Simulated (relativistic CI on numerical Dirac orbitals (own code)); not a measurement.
**Energy levels of Rf⁹⁶⁺**

Calculated at this level of theory: Dirac-Coulomb-Breit CI, separate exchange-only KLI orbitals for each configuration, model QED (radiative potential, 1s self-energy scaled to tabulated hydrogen-like ionisation energies), unscaled Slater integrals (own radial code, finite nucleus).

CI space (outside the closed core 1s2): 2s2 2p4, 2s 2p5, 2p6, 2s2 2p3 3s, 2s2 2p3 3p, 2s2 2p3 3d, 2p5 3s, 2p5 3p, 2s 2p4 3s, 2p5 3d, 2s 2p4 3p, 2s2 2p3 4s, 2s 2p4 3d, 2s2 2p3 4p, 2s2 2p3 4d, 2s2 2p3 4f, 2s2 2p2 3s2, 2s2 2p2 3s 3p, 2s2 2p3 5s, 2s2 2p2 3s 3d, 2s2 2p3 5p, 2s2 2p2 3p2, 2s2 2p3 5d, 2s2 2p3 5f, 2s2 2p3 5g, 2s2 2p2 3p 3d, 2s 2p4 4s, 2s 2p3 3s2, 2s2 2p2 3d2, 2s 2p4 4p, 2s 2p4 4d, 2s 2p3 3s 3p, 2s 2p4 4f, 2s 2p3 3s 3d, 2s 2p3 3p2, 2s 2p3 3p 3d. Levels of other configurations are missing.

The lowest level is 2s2 2p4 3P_2, with 67 % of that term; Hund's rules for 2s2 2p4 give 3P with J = 2, in agreement.

```
No.      Configuration  Term  J  E (10³ cm⁻¹)    %  Next component (%)  Lifetime (s)
  1            2s2 2p4    3P  2             0   67               33 1D              
  2            2s2 2p4    1S  0           845   66               34 3P      3.50e-03
  3            2s2 2p4    3P  1         59628  100                          2.63e-13
  4            2s2 2p4    1D  2         59735   67               33 3P      5.79e-13
  5             2s 2p5   3P°  2         65362  100                          2.66e-15
  6             2s 2p5   1P°  1         66527   65              35 3P°      1.10e-15
  7            2s2 2p4    3P  0        120085   66               34 1S      9.09e-14
  8             2s 2p5   3P°  0        125300  100                          1.32e-15
  9             2s 2p5   3P°  1        125650   65              35 1P°      1.29e-15
 10                2p6    1S  0        132411  100                          6.59e-16
 11        2p3(2P°) 3s   3P°  2        133889   50              23 5S°      1.39e-15
 12        2p3(2P°) 3s   1P°  1        134012   33              28 3D°      5.97e-16
 13        2p3(2P°) 3p    3D  2        135620   26               22 1D      5.55e-14
 14        2p3(2P°) 3p    3P  1        135633   33               19 5P      8.26e-14
 15        2p3(2P°) 3p    3D  3        152865   51               23 5P      1.47e-14
 16        2p3(4S°) 3p    3P  1        152882   34               29 1P      1.48e-14
 17        2p3(2P°) 3p    3P  2        153264   46               22 1D      1.48e-14
 18        2p3(2D°) 3p    3P  0        153628   68               32 1S      1.13e-14
 19        2p3(2P°) 3d   3D°  2        154322   33              28 3F°      1.32e-15
 20        2p3(2P°) 3d   3F°  3        154401   27              23 1F°      3.09e-15
 21        2p3(2P°) 3d   3D°  1        154471   37              27 3P°      5.67e-16
 22        2p3(2P°) 3d   3P°  0        154579   66              23 5D°      2.36e-14
 23        2p3(2P°) 3d   3F°  4        157924   52              23 5D°      4.42e-13
 24        2p3(4S°) 3d   3D°  2        158076   34              28 3P°      2.35e-16
 25        2p3(2P°) 3d   3D°  3        158241   49              21 1F°      1.04e-16
 26        2p3(2P°) 3d   1P°  1        158436   31              30 3D°      1.53e-16
 27        2p3(4S°) 3s   5S°  2        193451   54              36 3D°      2.79e-15
 28        2p3(2D°) 3s   3D°  3        193590  100                          2.11e-15
 29        2p3(4S°) 3s   3S°  1        193610   56              44 3D°      5.94e-16
 30        2p3(2D°) 3s   1D°  2        193730   68              31 3D°      6.36e-16
 31        2p3(2P°) 3s   3P°  0        194433  100                          1.36e-15
 32        2p3(2P°) 3s   3P°  1        194451   67              33 1P°      1.04e-15
 33        2p3(4S°) 3p    5P  1        195099   46               22 3D      1.00e-13
 34        2p3(2D°) 3p    3F  2        195139   33               29 3P      7.88e-14
 35        2p3(2D°) 3p    3F  3        195215   44               33 1F      6.86e-14
 36        2p3(2D°) 3p    3P  2        195977   48               22 1D      4.13e-14
 37        2p3(2P°) 3p    3D  1        196021   74               22 1P      7.55e-14
 38        2p3(2P°) 3p    3P  0        196823   66               34 1S      4.22e-14
 39  2s 2p4(3P)<4P> 3s    5P  3        198427   68               32 3D      2.75e-15
 40  2s 2p4(3P)<4P> 3s    3P  2        198872   57               20 3D      6.25e-16
 41        2p3(2P°) 4s   3P°  2        199111   50              23 5S°      1.22e-15
 42        2p3(2P°) 4s   1P°  1        199150   33              28 3D°      8.14e-16
 43        2p3(2P°) 4p    3P  1        199772   27               16 5P      9.05e-16
 44        2p3(2P°) 4p    3D  2        199809   25               22 1D      1.71e-15
 45  2s 2p4(1S)<2S> 3s    3S  1        199949   59               18 3P      9.27e-16
```

Energies count from the lowest computed level; ° marks odd parity; lifetimes are radiative, by E1, M1, E2, M2 decay to levels of this space only. Percentages are summed over parent terms; the parents shown are those of the largest component, closed shells are left out there, and <> holds an intermediate term.

The mean weight of the leading LS term, summed over parents, in these 45 levels is 56 %, and that of the leading jj configuration (from the same eigenvectors) 99 %, so jj coupling describes them better and the LS labels are nominal.

At this charge energies of transitions that change n are usually good to better than 1 %, and those within a shell (Δn = 0) to a few per cent.

LS names give the leading component of a level, which can be under half, so a name can repeat, a term be missing and a line seem to break the LS rules.

Time and hardware: the run behind this took 4 s on one thread (processor not recorded).
